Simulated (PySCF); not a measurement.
# Trend along the halogens: MB anions

PBE0 with double-zeta basis sets in PySCF, for the lowest determinant that a PBE0 search found; no spin–orbit coupling. De refers to high-spin ground-configuration atoms (the charge goes to the atom of lower measured ionisation energy or higher electron affinity, which is not always the lowest computed limit). A positive dipole points towards B; it is taken about the centre of mass and depends on that origin.

| M | basis | charged atom | state (unpaired electrons) | Re (Å) | ωe (cm⁻¹) | De (eV) | μ (D) |
| --- | --- | --- | --- | --- | --- | --- | --- |
| Cl | aug-cc-pVDZ/aug-cc-pV(D+d)Z | Cl− | doublet (π ↑) | 1.890 | 521 | 1.78 | -5.78 |
| I | aug-cc-pVDZ/aug-cc-pVDZ-PP | I− | doublet (π ↑) | 2.388 | 333 | 1.18 | -5.82 |
| At | aug-cc-pVDZ/aug-cc-pVDZ-PP | At− | doublet (π ↑) | 2.503 | 313 | n/a | -5.94 |

Q: The row for M = Br is missing. Estimate Re, ωe and De as the mean of the rows for Cl and I, and compare with the calculation.

A: The means are 2.139 Å, 427 cm⁻¹ and 1.48 eV. PBE0 in aug-cc-pVDZ/aug-cc-pVDZ-PP gives BBr⁻ as a doublet (π ↑) with Re = 2.110 Å, ωe = 407 cm⁻¹, De = 1.47 eV, so the estimate is off by +2.9 pm, +5 % and +0.01 eV.

These are scalar-relativistic numbers at best; spin–orbit coupling would shift them, the dissociation energy most. For an ion De counts to the pair picked by the measured ionisation energies or electron affinities, which need not be the lowest pair at this level. The highest Kohn–Sham level is positive in some of these anions. Much of that is self-interaction error, but it also means that the finite basis helps to hold the extra electron. States were picked by a PBE0 search and need not be the measured ground states.
